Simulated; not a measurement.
`C[Se][Hf]([Cl])([Cl])[Se]C` + HCl → `C[Se][Hf]([Cl])([Cl])[Cl]` + `C[SeH]`  (ligand exchange at the Hf–Se bond)

Isolated molecules relaxed with PBE0-D4/def2-TZVP; ΔE leaves out vibrations. CCSD(T)/CBS is the MP2 limit (def2-TZVPP, def2-QZVPP) plus CCSD(T) − MP2 in def2-TZVPP, frozen cores. This one scheme is used for every species. Functionals use def2-TZVPP. B3LYP here is the variant with VWN-RPA as its local correlation; programs differ in this. HSE06 is defined as in plane-wave codes. def2 core potentials past Kr. For Hf, Se outer-core shells are correlated without core-valence functions, which leaves a few kJ/mol of doubt a bond. Scalar relativity is left out up to krypton. Each species was taken in one conformer, which may not be the lowest.

`C[Se][Hf]([Cl])([Cl])[Se]C`:

Z-matrix (Å, degrees):
```
C
Se 1 1.972
H 1 1.088 2 110.1
H 1 1.088 2 110.0 3 122.2
H 1 1.088 2 106.1 3 -118.6
Hf 2 2.542 1 96.8 3 -65.0
Cl 6 2.331 2 110.9 1 53.7
Cl 6 2.331 2 105.8 1 -177.2
Se 6 2.542 2 104.7 1 -60.0
C 9 1.972 6 96.8 2 -60.4
H 10 1.088 9 106.1 6 174.5
H 10 1.088 9 110.0 6 55.5
H 10 1.087 9 110.0 6 -66.8
```

HCl:

Cartesian coordinates in Å:
```
Cl -0.066 0.589 0.240
H 0.066 -0.589 -0.240
```

`C[Se][Hf]([Cl])([Cl])[Cl]`:

Cartesian coordinates in Å:
```
C -1.540 0.474 -0.277
Se -0.602 -0.896 -1.346
Hf 1.398 -0.525 0.143
Cl 2.048 1.709 -0.015
Cl 3.070 -1.951 -0.596
Cl 0.789 -0.991 2.346
H -2.413 0.005 0.170
H -0.926 0.895 0.525
H -1.824 1.280 -0.949
```

`C[SeH]`:

```xyz
6

C    -0.317   -0.222   -0.385
Se    1.365    0.123    0.537
H    -1.023   -0.716    0.279
H    -0.074   -0.889   -1.212
H    -0.734    0.702   -0.778
H     0.783    1.002    1.559
```

```csv
level,ΔE (kJ/mol),difference from CCSD(T)/CBS
LDA (SPW92),-62.8,-3.8
revPBE-D4,-58.9,0.1
BLYP-D4,-61.1,-2.1
r2SCAN-D4,-66.7,-7.7
B97M-V,-75.3,-16.3
PBE0-D4,-61.3,-2.3
B3LYP-D4,-63.0,-4.0
r2SCANh-D4,-66.5,-7.5
r2SCAN0-D4,-66.4,-7.4
HSE06-D4,-61.0,-2.0
BHLYP-D4,-65.0,-6.0
CAM-B3LYP-D4,-69.8,-10.8
ωB97X-V,-70.2,-11.2
ωB97M-V,-68.6,-9.6
B2PLYP,-66.0,-7.0
PBE-QIDH,-62.6,-3.6
PBE,-65.1,-6.1
revPBE,-66.8,-7.8
BLYP,-71.6,-12.6
r2SCAN,-68.8,-9.8
PBE0,-67.2,-8.2
r2SCANh,-68.9,-9.9
HSE06,-66.8,-7.8
BHLYP,-75.5,-16.5
CAM-B3LYP,-76.4,-17.4
LC-ωPBE,-74.4,-15.4
HF/def2-SVP,-86.3,-27.3
MP2/def2-SVP,-58.7,0.3
CCSD/def2-SVP,-67.8,-8.8
CCSD(T)/def2-SVP,-64.4,-5.4
HF/def2-TZVPP,-80.9,-21.9
MP2/def2-TZVPP,-54.1,4.9
SCS-MP2/def2-TZVPP,-59.8,-0.8
CCSD(T)/def2-TZVPP,-58.7,0.3
HF/def2-QZVPP,-81.6,-22.6
MP2/def2-QZVPP,-54.5,4.5
SCS-MP2/def2-QZVPP,-60.6,-1.6
HF/CBS(def2),-81.7,-22.7
MP2/CBS(def2),-54.4,4.6
CCSD/CBS(def2),-63.2,-4.2
CCSD(T)/CBS,-59.0,0
```

Largest T1 diagnostic among the species: 0.013.

Leaving LDA and LC-ωPBE aside and taking each functional with its dispersion term where it has one, the values spread over 16.4 kJ/mol, from B97M-V to revPBE-D4. The D4 term adds +9.5 kJ/mol with B3LYP and +5.9 kJ/mol with PBE0; it sums over pairs of atoms, weighted by their polarisabilities, and B3LYP, whose exchange is more repulsive, gets the larger term.

CCSD(T)/CBS has its own doubt, a few kJ/mol and more with outer-core shells, so smaller differences from it don't rank the levels.

Wall times of runs on species here (2 to 13 atoms): CCSD(T)/def2-QZVPP single point, 0.95 s on 2 threads; r2SCAN0-D4/def2-TZVPP single point (4 runs), 0.55 s to 1.8 min each on 2 to 4 threads, plus one NVIDIA H100 GPU for one of the runs; BLYP-D4/def2-TZVPP single point (4 runs), 0.2 to 38 s each on 2 to 4 threads, plus one NVIDIA H100 GPU for one of the runs; PBE-D4/def2-TZVPP single point (4 runs), 0.25 to 33 s each on 2 to 4 threads, plus one NVIDIA H100 GPU for one of the runs; MP2/def2-QZVPP single point (3 runs), 9.5 to 92 s each on 2 to 4 threads, plus one NVIDIA H100 GPU for 2 of the runs; PBE0-D4/def2-TZVP relaxation (4 runs), 0.65 s to 4.8 min each on 2 to 4 threads, plus one NVIDIA H100 GPU for 2 of the runs. The processor was AMD EPYC 7R13 (where recorded). Some hosts and some GPUs were shared with other jobs. The program was a development build.
